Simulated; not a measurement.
The numbers below are computed, except where a source is named.
Cd, configuration [Kr] 4d10 5s2 (the NIST ground configuration). Level of theory: Dirac Kohn-Sham, LDA (Slater exchange, Perdew-Wang correlation), spin-unpolarised, spherical densities, point nucleus (a radial shooting solver on a logarithmic mesh with Libxc functionals).

X-ray form factor f0, the Fourier transform of the density (f0(0) = 48):

| sin(theta)/lambda (1/angstrom) | f0 (electrons) |
|---|---|
| 0.05 | 47.114 |
| 0.1 | 44.844 |
| 0.15 | 41.925 |
| 0.2 | 38.873 |
| 0.25 | 35.928 |
| 0.3 | 33.187 |
| 0.4 | 28.473 |
| 0.5 | 24.828 |
| 0.6 | 22.104 |
| 0.8 | 18.397 |
| 1 | 15.665 |
| 1.25 | 12.654 |
| 1.5 | 10.100 |
| 2 | 6.885 |

Cost: the calculation behind this took 0.19 s of wall time on one thread (processor not recorded).
